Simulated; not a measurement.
Consider the cleavage of the Si–B bond: `[SiH3]B1B[SiH2]1` + `NC(=O)S` → `O=C(S)N[SiH3]` + `B1B[SiH2]1`.

Gas-phase electronic energies from the program, PBE0-D4/def2-TZVP geometries. CCSD(T)/CBS adds triple-zeta CCSD(T) − MP2 to the extrapolated MP2 energy (def2 sets, frozen cores). Functionals use def2-TZVPP. B3LYP here is the variant with VWN-RPA as its local correlation; programs differ in this. One conformer a species, not always the lowest.

CCSD(T)/CBS gives -33.4 kJ/mol.

(1) Another level gave -20.8 kJ/mol. Which?
A. PBE0/def2-TZVPP
B. HF/def2-TZVPP
C. r2SCAN-D4/def2-TZVPP
D. B3LYP-D4/def2-TZVPP

Largest T1 diagnostic among the species: 0.015.

Answers

(1) A. PBE0 -20.8, B3LYP-D4 -31.6, r2SCAN-D4 -26.7, HF/def2-TZVPP -39.7 kJ/mol.

In def2-TZVPP, CCSD(T) changes the Hartree–Fock value by +7.7 kJ/mol (the triples alone add +1.6 kJ/mol) and MP2 changes it by +6.7 kJ/mol.

CCSD(T)/CBS has its own doubt, a few kJ/mol and more with outer-core shells, so smaller differences from it don't rank the levels.

Wall times of runs on species here (7 to 10 atoms): PBE0-D4/def2-TZVPP single point (4 runs), 1.6 to 7 s each; CCSD(T)/def2-TZVPP single point (4 runs), 9 s to 2.2 min each. They ran on 2 to 4 threads of various Arm Neoverse processors. The hosts were shared, so the times are rough. The program was a development build.
